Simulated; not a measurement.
Members of the series CXY, Y = chloro; each row names its spin state. Gas-phase values, no solvent. One relaxed conformer stands for each flexible species; it need not be the lowest. Strings in code marks are SMILES.

Quantity: adiabatic spin-state energy, in eV. The DFT solution of `Cl[C]Cl`, `C=C[C]Cl`, `[SiH3][C]Cl` and `[CH]Cl` is unstable or spin-contaminated; the geometry comes from it. For a triplet the (2e,2o) space is a single restricted open-shell determinant. The restricted reference of `Cl[C]Cl`, `[SiH3][C]Cl`, `B[C]Cl`, `C=C[C]Cl` and `[CH]Cl` is unstable towards unrestricted orbitals.

Level 1: frozen-core fic-MRCISD+Q@CASSCF(2e,2o)/cc-pVTZ // PBE0-D3(BJ)/def2-TZVP
Level 2: frozen-core SC-NEVPT2@CASSCF(2e,2o)/cc-pVTZ // PBE0-D3(BJ)/def2-TZVP
Level 3: PBE/cc-pVTZ // PBE0-D3(BJ)/def2-TZVP
Level 4: r2SCAN/cc-pVTZ // PBE0-D3(BJ)/def2-TZVP

| species | level 1 | level 2 | level 3 | level 4 |
|---|---|---|---|---|
| `Cl[C]Cl`: multiplicity 3 minus multiplicity 1 | [?] | 0.65 | 0.81 | [?] |
| `B[C]Cl`: multiplicity 3 minus multiplicity 1 | 0.330 | 0.300 | [?] | 0.241 |
| `C=C[C]Cl`: multiplicity 3 minus multiplicity 1 | 0.175 | 0.058 | -0.084 | -0.377 |
| `[SiH3][C]Cl`: multiplicity 3 minus multiplicity 1 | [?] | [?] | -0.410 | -0.69 |
| `[CH]Cl`: multiplicity 3 minus multiplicity 1 | 0.241 | 0.058 | 0.098 | -0.187 |

Task: Fill in the missing entries.

Result: 
- `Cl[C]Cl`: multiplicity 3 minus multiplicity 1, level 1: 0.82
- `Cl[C]Cl`: multiplicity 3 minus multiplicity 1, level 4: 0.53
- `B[C]Cl`: multiplicity 3 minus multiplicity 1, level 3: 0.51
- `[SiH3][C]Cl`: multiplicity 3 minus multiplicity 1, level 1: -0.358
- `[SiH3][C]Cl`: multiplicity 3 minus multiplicity 1, level 2: -0.58
